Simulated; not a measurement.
# Four-centre ligand exchange

Start structure (C$_{2}$H$_{7}$FZn, closed shell), relaxed at PBE0-D4/def2-TZVP:

```
11
angstrom
Zn 0.0241 -0.4366 0.0950
C 1.4113 0.8319 0.6578
C -1.2798 -1.7782 -0.4059
H 0.0402 2.0610 -0.3593
F -0.7293 2.2667 -0.8394
H 1.0573 1.6022 1.3522
H 1.9334 1.3213 -0.1721
H 2.1757 0.2685 1.2010
H -2.2682 -1.3255 -0.5158
H -1.0154 -2.2428 -1.3592
H -1.3492 -2.5684 0.3458
```

The step: C₂H₆Zn ([CH3][Zn][CH3]) + HF → CH₃FZn ([CH3][Zn][F]) + CH₄; bonds formed: Zn1–F5, C2–H4; bonds broken: Zn1–C2, H4–F5. Program: an electronic-structure code. Basis: def2-TZVPP and def2-QZVPP. Cores are frozen in the correlated methods. The 3s and 3p shells of Cu and Zn are frozen; filled d shells are correlated. Extrapolation: Hartree–Fock as exp(−7.88 √X), correlation as X^−2.97. Energies below are by CCSD(T) at an estimated basis limit (MP2 extrapolated from triple and quadruple zeta, plus CCSD(T) − MP2 in triple zeta).

(1) What are the electronic barrier and the energy of the step, from the start structure to the end structure? (Judge from chemistry; the value comes from the calculation.)

The T1 diagnostic stays at or below 0.015.

Answers

(1) The calculation gives: Barrier 53.3 kJ/mol; step energy -105.1 kJ/mol (downhill); reverse barrier, their difference, 158.4 kJ/mol. Barrier and step energy count from the start structure, the reverse barrier from the end structure.

The saddle point: One imaginary mode of 971i cm⁻¹.
```
  pair  start (Å)  saddle (Å)  end (Å)
Zn1–F5       2.96        2.08     1.76
 C2–H4       2.10        1.41     1.09
Zn1–C2       1.96        2.13     3.23
 H4–F5       0.93        1.17     2.63
```

Zero-point energy (harmonic, PBE0-D4): ZPE is 214.0 kJ/mol at the start and 207.5 kJ/mol at the saddle, so the barrier goes from 53.3 to 46.7 kJ/mol.

Labels in which every atom is bracketed show which atoms are joined, not bond orders.

For scale, one of the runs: CCSD(T)/def2-TZVPP, 255 basis functions, launched by `dft run in.yaml --threads 8 --pin off --events-out ev --progress --plain --max-ram 19148MiB`. The run took 110 s on 8 CPU threads of an Arm Neoverse V2 (shared host), with 5.9 GiB of host memory at its peak.
